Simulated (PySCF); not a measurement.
# Radial density of U⁸⁹⁺ (uranium, charge +89)

PW91, [He] 2s1, 2S determinant. Calculation: PySCF 2.14, in an even-tempered Gaussian basis (18 s from 80 bohr⁻², ratio 2.2; 8 p from 120 bohr⁻², ratio 2.4; 5 d from 360 bohr⁻², ratio 2.4; 5 f from 550 bohr⁻², ratio 2.4; 4 g from 820 bohr⁻², ratio 2.4); scalar relativity by spin-free X2C-1e.

```tsv
r (bohr)	4πr²ρ (e/bohr)	4πr²(ρα − ρβ)
0.0113	103.5	2.7751
0.0190	49.73	0.4465
0.0319	21.58	12.1361
0.0537	18.62	18.2500
0.0903	4.422	4.4211
0.152	0.08152	0.0815
0.255	3.761e-05	0.0000
```

Densities and radii are taken from the X2C orbitals without a picture-change correction, which distorts them close to the nucleus.
